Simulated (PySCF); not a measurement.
Checking a proposed structure

A compound C₅H₁₃NOSi₂ gives the data below (simulated from a calculation) and was assigned the structure `CC(=O)[C@@H]1C[C@@H]1N([SiH3])[SiH3]`.

¹³C{¹H} NMR (computed): δ 150.4 (CH2), 94.7 (C), 52.0 (CH2), 29.1 (CH2, 2C).

¹H NMR (300 MHz, computed): δ 7.79 (d, 1H), 7.48 (d, 1H), 4.53 (m, 1H), 4.39 (m, 1H), 4.15 (t, 3H), 3.74 (q, 2H), 2.33 (m, 2H), 1.43 (m, 2H).

PySCF calculation with GFN2-xTB structure and GIAO PBE0/pcSseg-1 shieldings; fast rotation and ring inversion assumed for equivalent nuclei, a single conformation, isolated molecule, non-relativistic Hamiltonian.

References, each an isolated molecule treated in the same way: ¹H (σ = 31.72 ppm) and ¹³C (σ = 186.93 ppm) against TMS.

Task: Compare with the shifts computed for the proposed structure, pairing carbons in order of shift.

Result: Mapped SMILES: `[CH3:1][C:2](=[O:3])[C@@H:4]1[CH2:5][C@@H:6]1[N:7]([SiH3:8])[SiH3:9]`. Hydrogens are named by the atom that carries them.

```
atom  computed for proposal  given list  difference
  C2                  209.1       150.4       +58.7
  C6                   49.4        94.7       -45.3
  C1                   35.7        52.0       -16.3
  C4                   30.6        29.1        +1.5
  C5                   22.4        29.1        -6.7
```

The rms difference is 34.1 ppm and the largest +58.7 ppm at C2 (ketone carbonyl carbon). The proposal also would give 5 carbon signals, not 4. The carbon types in order of shift don't match either: C, CH, CH3, CH, CH2 for the proposal against CH2, C, CH2, CH2, CH2 in the data. The proposal doesn't fit.

Task: Which isomer fits?

Result: SMILES C=NC1(OC[SiH3])C[SiH2]C1.

1. Carbon types of the structure: 1 × C, 4 × CH2, leaving 5 H on heteroatoms.
2. δC 150.4: C=N carbon.
3. δC 94.7: fully substituted sp3 carbon bonded to N and O; 2 electronegative neighbours deshield it.
4. δC 52.0: sp3 CH2 bonded to O and Si; pulled downfield by the heteroatom.
5. δH 3.74: hydrogen on an sp3 CH2 bonded to O and Si; its carbon carries O, hence the downfield position.

Other isomers checked: C=C/C(C)=N/[C@H]([SiH3])O[SiH3] (rms 49.1 ppm); C[SiH](C)/C=C\C(=O)N[SiH3] (rms 56.2 ppm).

This is the structure that produced the data.

Shifts are as computed. Against solution values, carbons near 30 ppm lie about +3 ppm off and those near 130 ppm about +5 ppm. Of 1309 compounds with measured shifts, 239 miss one by over three times the rms of a fit or turn the order of signals round; such compounds aren't used in these exercises. No couplings were computed; multiplicities are counted from neighbouring protons, with m where these are inequivalent, close in shift, in a saturated or five-membered ring or joined by F or P, and br s for small geminal =CH2 splittings.

Cost: 4 timed runs behind this (PBE0/pcSseg-1 NMR shielding; inputs of 22 atoms) took 48 s to 2.5 min of wall time each, on one thread of various Arm Neoverse and Intel Xeon processors. The hosts were shared with other jobs, which can slow a run.
